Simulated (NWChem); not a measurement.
# AlPH$_{6}$O; SMILES of its parts P.[AlH2][OH]

```xyz
9

Al    -0.6208     0.9535    -0.0973
H     -1.3192     0.9132     1.3436
H     -1.4750     0.8449    -1.4400
O      0.9138     1.7269    -0.2657
H      1.3871     2.1050     0.4767
P      0.0555    -1.5617    -0.1722
H      0.8748    -2.1652     0.8174
H      0.7532    -2.0192    -1.3190
H     -0.9941    -2.5160    -0.1760
```
Atoms are numbered in this order, from 1.

Level: PBE0/def2-SVP (NWChem), optimised geometry, unscaled harmonic frequencies. 

| frequency (cm⁻¹) | IR intensity (km/mol) |
|---|---|
| 70 | 1.7 |
| 98 | 0.6 |
| 187 | 8.4 |
| 205 | 2.3 |
| 293 | 107.3 |
| 344 | 15.9 |
| 483 | 79.2 |
| 520 | 34.6 |
| 651 | 214.1 |
| 678 | 516.4 |
| 752 | 78.6 |
| 836 | 154.4 |
| 988 | 23.5 |
| 1112 | 8.0 |
| 1116 | 9.7 |
| 1880 | 233.9 |
| 1909 | 163.2 |
| 2463 | 18.9 |
| 2488 | 17.6 |
| 2493 | 14.1 |
| 3982 | 77.5 |

- zero-point energy = 33.6 kcal/mol
- thermal correction to the enthalpy at 298.15 K (with zero-point energy) = 38.8 kcal/mol
- heat capacity Cv = 23.4 cal/(mol K)
- entropy at 298.15 K and 1 atm (symmetry number 1) = 82.0 cal/(mol K)
- dipole moment = 4.17 D

Rigid rotor and harmonic oscillator; modes under 100 cm⁻¹ make the entropy uncertain.
